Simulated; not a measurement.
Reaction (redistribution): `OC(F)(S)[SiH2]Cl` + `BCC[SiH3]` → `BCC[SiH2]Cl` + `OC(F)([SiH3])S`

Calculated with an electronic-structure code (gas phase, PBE0-D4/def2-TZVP geometries, no zero-point term in ΔE). CCSD(T)/CBS is the MP2 limit (def2-TZVPP, def2-QZVPP) plus CCSD(T) − MP2 in def2-TZVPP, frozen cores. One conformer a species, not always the lowest.

`OC(F)(S)[SiH2]Cl`:

```xyz
10

O    -1.203    0.932   -0.337
C    -0.348    0.211    0.467
F     0.167    1.058    1.441
S    -1.277   -1.131    1.238
Si    1.117   -0.544   -0.511
Cl    2.006    1.055   -1.452
H    -0.685    1.598   -0.808
H    -2.468   -0.521    1.114
H     0.603   -1.464   -1.546
H     2.089   -1.194    0.395
```

`BCC[SiH3]`:

Cartesian coordinates in Å:
```
B -1.470 -0.681 -1.367
C -0.611 -0.879 -0.098
C 0.140 0.483 -0.203
Si 1.356 0.688 1.215
H -1.040 -0.989 -2.442
H -2.512 -0.091 -1.305
H 0.111 -1.697 -0.134
H -1.158 -0.922 0.846
H 0.696 0.560 -1.145
H -0.559 1.327 -0.179
H 2.349 -0.418 1.180
H 0.623 0.632 2.508
H 2.076 1.987 1.123
```

`BCC[SiH2]Cl`:

Z-matrix (Å, degrees):
```
C
C 1 1.530
B 1 1.549 2 118.4
H 1 1.097 2 111.7 3 -131.5
H 1 1.109 2 109.7 3 115.3
Si 2 1.864 1 114.3 3 -170.8
H 2 1.095 1 110.5 3 -48.3
H 2 1.097 1 110.4 3 68.3
H 3 1.199 1 121.3 2 16.3
H 3 1.198 1 119.9 2 -167.2
Cl 6 2.065 2 109.0 1 59.1
H 6 1.485 2 111.4 1 -58.6
H 6 1.484 2 112.2 1 177.9
```

`OC(F)([SiH3])S`:

Z-matrix (Å, degrees):
```
C
F 1 1.389
Si 1 1.916 2 109.3
O 1 1.366 2 110.0 3 -120.7
S 1 1.835 2 107.6 3 121.0
H 3 1.483 1 106.8 2 60.2
H 3 1.481 1 108.2 2 179.6
H 3 1.484 1 109.5 2 -59.4
H 4 0.967 1 109.1 2 -66.0
H 5 1.342 1 95.5 2 -43.2
```

| species | CCSD(T)/CBS(def2) energy (Eh) |
| --- | --- |
| `OC(F)(S)[SiH2]Cl` | -1362.08896 |
| `BCC[SiH3]` | -395.36666 |
| `BCC[SiH2]Cl` | -854.60427 |
| `OC(F)([SiH3])S` | -902.85713 |

(1) Work out ΔE.

Largest T1 diagnostic among the species: 0.013.

Answers

(1) ΔE = (-854.60427) + (-902.85713) − (-1362.08896) − (-395.36666) = -0.00578 Eh = -3.6 kcal/mol.

In def2-TZVPP, CCSD(T) changes the Hartree–Fock value by +3.0 kcal/mol (the triples alone add +0.5 kcal/mol) and MP2 changes it by +3.5 kcal/mol.

Wall-clock times of runs on species here (10 to 13 atoms): PBE0-D4/def2-TZVPP single point (4 runs), 2.4 to 4.1 s each; MP2/def2-QZVPP single point (4 runs), 16 to 30 s each; PBE0-D4/def2-TZVP relaxation (4 runs), 22 s to 1.7 min each; CCSD(T)/def2-TZVPP single point (4 runs), 2 to 4.9 min each; PBE0-D4/def2-TZVP vibrational analysis, 8.7 min. They ran on 4 threads of AMD EPYC 7R43 or Arm Neoverse V2 (where recorded). Some hosts were shared, so the times are rough. The program was a development build.
